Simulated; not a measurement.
C2H6OSSi can be A, `S[SiH]1CCO1`, or B, `OC1(S)C[SiH2]1`.

Program: an electronic-structure code. Geometries: PBE0-D4/def2-TZVP. ΔE: electronic, gas phase. CCSD(T)/CBS adds triple-zeta CCSD(T) − MP2 to the extrapolated MP2 energy (def2 sets, frozen cores). DFT in def2-TZVPP. B3LYP here is the variant with VWN-RPA as its local correlation; programs differ in this. One conformer a species, not always the lowest.

(1) Which is lower in electronic energy at CCSD(T)/CBS, and by how much? (Estimate.)

(2) Give E(B) − E(A) in kcal/mol with PBE0-D4, B2PLYP, ωB97M-V, B3LYP, PBE-D4, B3LYP-D4, MP2/def2-TZVPP. (Best estimate.)

Largest T1 diagnostic: 0.012.

Results:

(1) The calculation gave: A, by 66.8 kcal/mol.

(2) Computed: PBE0-D4 65.0, B2PLYP 67.2, ωB97M-V 66.6, B3LYP 66.2, PBE-D4 61.9, B3LYP-D4 65.6, MP2/def2-TZVPP 67.5. None reverses the order clearly.

From PBE to PBE0 (25 % exact exchange), in def2-TZVPP and without D4, E(B) − E(A) moves by +3.1 kcal/mol. In def2-TZVPP, CCSD(T) changes the Hartree–Fock value by −6.5 kcal/mol (the triples alone add −1.3 kcal/mol) and MP2 changes it by −6.0 kcal/mol.

Wall times of runs on species here (11 atoms): PBE-D4/def2-TZVPP single point (2 runs), 2.2 to 3 s each; PBE0-D4/def2-TZVP vibrational analysis, 3.1 min. They ran on 4 threads of Arm Neoverse V2 or Intel Xeon at 2.6 GHz. The hosts were shared with other jobs. The program was a development build.
